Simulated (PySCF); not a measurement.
Positional isomers: propene hydroxy+silyl. All species are isolated molecules in the gas phase. One relaxed conformer stands for each flexible species; it need not be the lowest. Strings in code marks are SMILES.

Calculation: PySCF with ωB97X-D3(BJ)/def2-TZVP // PBE0-D3(BJ)/def2-TZVP. Excitations are Tamm–Dancoff values on a coarser integration grid. The basis has no diffuse functions, so Rydberg states are missing or too high.

```
species                                                              S1 oscillator strength  HOMO (eV)  T1 excitation (TDA) (eV)
-------------------------------------------------------------------  ----------------------  ---------  ------------------------
`C=C([SiH3])CO` (Si–C–C–O torsion -45°, C–C–O–H torsion -59°)                         0.018     -10.19                       [?]
`C=C[C@@H](O)[SiH3]` (C–C–C–Si torsion 120°, Si–C–O–H torsion -66°)                   0.151      -9.51                      4.53
`C/C(O)=C/[SiH3]` (C–C–O–H torsion 180°)                                                [?]      -9.06                       [?]
`C/C(O)=C\[SiH3]` (C–C–O–H torsion 180°)                                              0.501      -9.05                       [?]
`C/C([SiH3])=C/O` (C–C–O–H torsion 180°)                                                [?]      -8.89                      4.06
`O/C=C(\C)[SiH3]` (C–C–O–H torsion 180°)                                              0.000      -8.96                      4.28
`C/C=C(\[SiH3])O` (Si–C–O–H torsion 180°)                                             0.000      -8.88                      3.99
`C/C=C(/[SiH3])O` (Si–C–O–H torsion 180°)                                               [?]      -8.98                      4.19
`O/C=C/C[SiH3]` (H–O–C–C torsion -1°, C–C–C–Si torsion -111°)                         0.009        [?]                      4.28
`O/C=C\C[SiH3]` (H–O–C–C torsion 4°, C–C–C–Si torsion -89°)                           0.007      -8.73                      4.36
`OC/C=C/[SiH3]` (H–O–C–C torsion 58°, O–C–C–C torsion -126°)                          0.032        [?]                      4.40
`OC/C=C\[SiH3]` (H–O–C–C torsion 73°, O–C–C–C torsion 8°)                               [?]     -10.00                      4.29
```

Fill in the missing entries.


- `C=C([SiH3])CO` (Si–C–C–O torsion -45°, C–C–O–H torsion -59°), T1 excitation (TDA) (eV): 4.37
- `C/C(O)=C/[SiH3]` (C–C–O–H torsion 180°), S1 oscillator strength: 0.000
- `C/C(O)=C/[SiH3]` (C–C–O–H torsion 180°), T1 excitation (TDA) (eV): 4.17
- `C/C(O)=C\[SiH3]` (C–C–O–H torsion 180°), T1 excitation (TDA) (eV): 4.13
- `C/C([SiH3])=C/O` (C–C–O–H torsion 180°), S1 oscillator strength: 0.000
- `C/C=C(/[SiH3])O` (Si–C–O–H torsion 180°), S1 oscillator strength: 0.000
- `O/C=C/C[SiH3]` (H–O–C–C torsion -1°, C–C–C–Si torsion -111°), HOMO (eV): -8.70
- `OC/C=C/[SiH3]` (H–O–C–C torsion 58°, O–C–C–C torsion -126°), HOMO (eV): -10.20
- `OC/C=C\[SiH3]` (H–O–C–C torsion 73°, O–C–C–C torsion 8°), S1 oscillator strength: 0.004
